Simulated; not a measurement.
All-electron atom: Po47+ in [Kr] 5d1 (not the ground configuration). Calculated with a radial shooting solver on a logarithmic mesh with Libxc functionals: scalar-relativistic Kohn-Sham, LDA (Slater exchange, VWN5 correlation), spin-unpolarised, spherical densities, finite nucleus; Fermi nuclear charge, rms radius 5.5628 fm.

Local quantities along the radius. ELF = 1/(1 + alpha^2) is the electron localisation function; alpha = (tau - tau_W)/tau_unif compares the Pauli kinetic energy density with that of the uniform gas; -r V(r) is the screened charge that the Kohn-Sham potential presents (atomic units); r v_xc is r times the local exchange-correlation potential (hartree bohr); 4 pi r^2 rho is in e/bohr. tau is taken from the large components.

r (bohr)	ELF	alpha	-r V(r)	r v_xc	4 pi r^2 rho
0.0008769	1.000	0.02176	83.59	-0.09175	11.52
0.0009966	0.999	0.02257	83.53	-0.1018	13.83
0.001133	0.999	0.02353	83.47	-0.1128	16.55
0.001287	0.999	0.02469	83.39	-0.1248	19.74
0.001463	0.999	0.02608	83.31	-0.1380	23.47
0.001663	0.999	0.02777	83.21	-0.1523	27.78
0.00189	0.999	0.02982	83.10	-0.1679	32.72
0.002148	0.999	0.03233	82.98	-0.1847	38.34
0.002442	0.999	0.03542	82.84	-0.2029	44.65
0.002775	0.998	0.03926	82.68	-0.2222	51.65
0.003154	0.998	0.04409	82.50	-0.2429	59.28
0.003585	0.997	0.05024	82.30	-0.2646	67.44
0.004074	0.997	0.05816	82.07	-0.2873	75.98
0.00463	0.995	0.06852	81.81	-0.3109	84.64
0.005263	0.993	0.08232	81.52	-0.3350	93.12
0.005981	0.990	0.1010	81.20	-0.3593	101.0
0.006798	0.984	0.1268	80.84	-0.3834	107.9
0.007726	0.974	0.1631	80.45	-0.4068	113.4
0.008781	0.956	0.2150	80.01	-0.4290	116.9
0.009981	0.922	0.2900	79.52	-0.4497	118.4
0.01134	0.863	0.3987	78.98	-0.4685	117.7
0.01289	0.766	0.5534	78.39	-0.4855	115.1
0.01465	0.632	0.7624	77.73	-0.5014	111.4
0.01665	0.493	1.014	77.02	-0.5176	107.7
0.01893	0.388	1.256	76.24	-0.5366	105.4
0.02151	0.340	1.393	75.39	-0.5612	106.0
0.02445	0.353	1.355	74.47	-0.5941	110.5
0.02779	0.423	1.168	73.47	-0.6362	119.2
0.03158	0.534	0.9346	72.41	-0.6856	131.2
0.03561	0.640	0.7506	71.33	-0.7351	143.2
0.04047	0.720	0.6238	70.11	-0.7860	153.9
0.046	0.752	0.5739	68.83	-0.8296	158.9
0.05228	0.731	0.6063	67.47	-0.8615	156.3
0.05942	0.645	0.7419	66.05	-0.8803	146.3
0.06753	0.499	1.002	64.58	-0.8902	132.7
0.07676	0.365	1.318	63.07	-0.9023	121.2
0.08724	0.325	1.440	61.53	-0.9322	117.2
0.09915	0.402	1.220	59.98	-0.9886	122.7
0.1127	0.561	0.8844	58.45	-1.063	133.8
0.1281	0.702	0.6515	56.95	-1.132	142.1
0.1456	0.766	0.5528	55.53	-1.174	139.0
0.1654	0.747	0.5813	54.22	-1.173	121.3
0.188	0.615	0.7908	53.02	-1.128	94.11
0.2137	0.371	1.301	51.96	-1.058	67.61
0.2429	0.224	1.860	51.04	-1.005	50.37
0.2761	0.284	1.587	50.26	-1.001	43.39
0.3138	0.541	0.9208	49.61	-1.025	40.72
0.3566	0.743	0.5879	49.07	-1.027	35.66
0.4053	0.732	0.6051	48.62	-0.9763	26.50
0.4606	0.449	1.109	48.26	-0.8760	16.43
0.5236	0.125	2.647	47.98	-0.7576	9.046
0.595	0.042	4.790	47.78	-0.6598	5.058
0.6763	0.032	5.470	47.65	-0.5890	3.042
0.7686	0.029	5.806	47.54	-0.5168	1.720
0.8736	0.016	7.886	47.43	-0.4241	0.7781
0.9929	0.005	14.39	47.32	-0.3171	0.2566
1.128	0.001	34.82	47.21	-0.2132	0.05846
1.283	0.000	112.4	47.13	-0.1274	0.008800
1.458	0.000	495.6	47.07	-0.06634	0.0008349

On this mesh the ELF has minima near r = 0.022, 0.087, 0.24 bohr, which separate the shells, and maxima near 0.046 (0.75), 0.15 (0.77), 0.36 (0.74).

Self-consistent cycle (total energy in hartree, residual of the potential): 1: -20481.29189, 1e+02; 2: -20549.44776, 8e+01; 3: -20598.89225, 1e+00; 4: -20599.13628, 8e-01; 5: -20599.05868, 5e-03; 6: -20599.05887, 3e-04; 7: -20599.05891, 2e-04; 8: -20599.05891, 1e-04; 9: -20599.05890, 5e-05; 10: -20599.05890, 2e-05; 11: -20599.05890, 1e-05; 12: -20599.05890, 2e-08; 13: -20599.05890, 3e-10.

The run behind this took 0.1 s on one thread of Arm Neoverse V2. The host was shared with other jobs, which can slow a run.
